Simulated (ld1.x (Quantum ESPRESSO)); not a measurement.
# nickel (Ni): TM pseudisation with PBE, scalar-relativistic reference atom.

ld1.x (Quantum ESPRESSO) 7.5 input, shortened:

```
&input
   title='Ni', zed=28., rel=1, dft='PBE', iswitch=3,
   config='[Ar] 3d8 4s2 4p0'
 /
 &inputp
   pseudotype=2, tm=.true., lloc=1,
   nlcc=.false.
 /
3
4S  1  0   2.00   0.00  1.85  1.85  0.0
3D  3  2   8.00   0.00  0.70  0.70  0.0
3P  2  1   6.00   0.00  0.70  0.70  0.0
 &test
   configts(1)='3p6 3d8 4s2 4p0'
 /
```

What the tests gave:

| Property | Result |
| --- | --- |
| Cutoffs needed | over 300 Ry and over 300 Ry (the cutoffs (Ry, on a coarse ladder) from which the occupation-weighted sum of valence levels, in a spherical-Bessel basis at the reference potential, stays within 10 and 1 mRy of its value at 400 Ry) |
| Ghost test | ghost state, extra bound levels that the all-electron valence spectrum of the same l lacks: s at -90.6 eV; a true bound ghost makes a file unfit for plane-wave use (spherical-Bessel basis up to 400 Ry, 20 bohr box) |
| Largest excitation error | +97 meV (all-electron minus pseudo) for 3p6 3d7 4s0 4p0, out of 7 test configurations |

Generation and tests took about 8.2 s on one core of a shared server CPU.
